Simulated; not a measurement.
`C[S][Al]([CH3])[Cl]` + `O[SiH3]` → `[CH3][Al]([Cl])[O][SiH3]` + CH₃SH  (ligand exchange at the Al–S bond)

Calculated with an electronic-structure code (gas phase, PBE0-D4/def2-TZVP geometries, no zero-point term in ΔE). CCSD(T)/CBS is the MP2 limit (def2-TZVPP, def2-QZVPP) plus CCSD(T) − MP2 in def2-TZVPP, frozen cores. This one scheme is used for every species. DFT in def2-TZVPP. HSE06 is defined as in plane-wave codes. Each species was taken in one conformer, which may not be the lowest.

```csv
level,ΔE (kJ/mol),difference from CCSD(T)/CBS
PBE-D4,-38.7,12.7
BLYP-D4,-52.5,-1.1
HSE06-D4,-42.4,9.0
CAM-B3LYP-D4,-61.1,-9.7
ωB97X-V,-53.5,-2.1
B2PLYP,-57.5,-6.1
PBE,-40.7,10.7
BLYP,-56.7,-5.3
r2SCAN,-49.7,1.7
BHLYP,-63.5,-12.1
HF/def2-SVP,-72.2,-20.8
CCSD/def2-SVP,-64.1,-12.7
CCSD/def2-TZVPP,-59.5,-8.1
MP2/def2-QZVPP,-50.9,0.5
MP2/CBS(def2),-48.4,3.0
CCSD/CBS(def2),-55.6,-4.2
CCSD(T)/CBS,-51.4,0
```

Q: What do rigid-rotor, harmonic-oscillator terms from PBE0-D4/def2-TZVP frequencies (298.15 K, 1 bar) make of the CCSD(T)/CBS value? (An estimate is asked.)

A: Computed: ΔZPE = -5.2 kJ/mol, ΔH = -56.4 kJ/mol, ΔS = 24 J/(mol·K), ΔG = -63.4 kJ/mol. Modes under 50 cm⁻¹ make the entropy rough.

Largest T1 diagnostic among the species: 0.011.

Leaving LDA and LC-ωPBE aside and taking each functional with its dispersion term where it has one, the values, not all of them listed here, spread over 22.9 kJ/mol, from CAM-B3LYP-D4 to revPBE-D4. In def2-TZVPP, CCSD(T) changes the Hartree–Fock value by +15.6 kJ/mol (the triples alone add +4.2 kJ/mol) and MP2 changes it by +18.6 kJ/mol.

CCSD(T)/CBS has its own doubt, a few kJ/mol and more with outer-core shells, so smaller differences from it don't rank the levels.

Wall-clock times of runs on species here (6 to 11 atoms): LC-wPBE/def2-TZVPP single point, 0.4 s on 4 threads; PBE0-D4/def2-TZVPP single point (4 runs), 0.35 to 4.2 s each on 2 to 4 threads; wB97X-V/def2-TZVPP single point (4 runs), 0.9 to 9 s each on 2 to 4 threads; PBE0-D4/def2-TZVP vibrational analysis (4 runs), 7.5 s to 3.7 min each on 2 to 4 threads. The processor was Intel Xeon 6975P-C (where recorded). Some hosts were shared with other jobs. The program was a development build.
